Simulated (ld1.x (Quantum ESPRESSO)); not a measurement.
## Building the PAW potential for Ta (LDA (PZ), scalar-relativistic).

The input file (ld1.x (Quantum ESPRESSO) 7.5):

```
&input
   title='Ta', zed=73., rel=1, dft='PZ', iswitch=3,
   config='[Xe] 4f14 5d3 6s1.5 6p0',
   nld=3, rlderiv=4.25, eminld=-3.0, emaxld=5.0, deld=0.02
 /
 &inputp
   pseudotype=3, lpaw=.true., tm=.true., lloc=-2, rcloc=2.60,
   nlcc=.false.,
   which_augfun='PSQ', rmatch_augfun_nc=.true.,
   file_pseudopw='Ta.UPF', file_wfcaegen='ae.wfc', file_wfcncgen='nc.wfc', file_beta='beta', file_chi='chi', file_wfcusgen='us.wfc'
 /
6
6S  1  0   1.50   0.00  1.80  2.00  0.0
6S  1  0   0.00   0.95  1.80  2.00  0.0
6P  2  1   0.00   0.00  3.45  3.90  0.0
6P  2  1   0.00   1.00  3.45  3.90  0.0
5D  3  2   3.00   0.00  2.85  3.25  0.0
5D  3  2   0.00   1.70  2.85  3.25  0.0
 &test
   configts(1)='5d3 6s1.5 6p0'
 /
```

Command:

```bash
ld1.x < Ta.in > Ta.out
```

Output (shortened: banner, matrices, multipoles, cross overlaps and the repeated all-electron block are left out):

```
[... start of the log left out ...]
     Expected ecutrho=      73.2514 due to l1=  0   l2=  2

     Estimated PAW energy = -616.762546 Ryd

     ------------------- End of pseudopotential generation -------------------

     Computing logarithmic derivative in   4.22412

       Warning: n=1, l=0 expected 0 nodes, found 1
       Setting wfc to zero for this iteration
       (This warning will only be printed once per wavefunction)

       Zero norm: self consistency problem; state:  2 (l=  0, j=0.0)

       Warning: n=3, l=2 expected 0 nodes, found 1
       Setting wfc to zero for this iteration
       (This warning will only be printed once per wavefunction)

       Zero norm: self consistency problem; state:  2 (l=  0, j=0.0)
       Zero norm: self consistency problem; state:  1 (l=  2, j=0.0)
       Zero norm: self consistency problem; state:  2 (l=  0, j=0.0)
       Zero norm: self consistency problem; state:  1 (l=  2, j=0.0)
       Zero norm: self consistency problem; state:  2 (l=  0, j=0.0)
       Zero norm: self consistency problem; state:  1 (l=  2, j=0.0)
       Zero norm: self consistency problem; state:  2 (l=  0, j=0.0)
       Zero norm: self consistency problem; state:  1 (l=  2, j=0.0)
       Zero norm: self consistency problem; state:  2 (l=  0, j=0.0)

 %%%%%%%%%%%%%%%%%%%%%%%%%%%%%%%%%%%%%%%%%%%%%%%%%%%%%%%%%%%%%%%%%%%%%%%%%%%%%%
     Error in routine run_pseudo (1):
     Errors in PS-KS equation
 %%%%%%%%%%%%%%%%%%%%%%%%%%%%%%%%%%%%%%%%%%%%%%%%%%%%%%%%%%%%%%%%%%%%%%%%%%%%%%

     stopping ...
```

The run stopped because the pseudo-atom solver did not find the valence states with the expected number of nodes, which is the usual sign of a ghost state.

The run took about 0.62 s on one core of a shared server CPU.
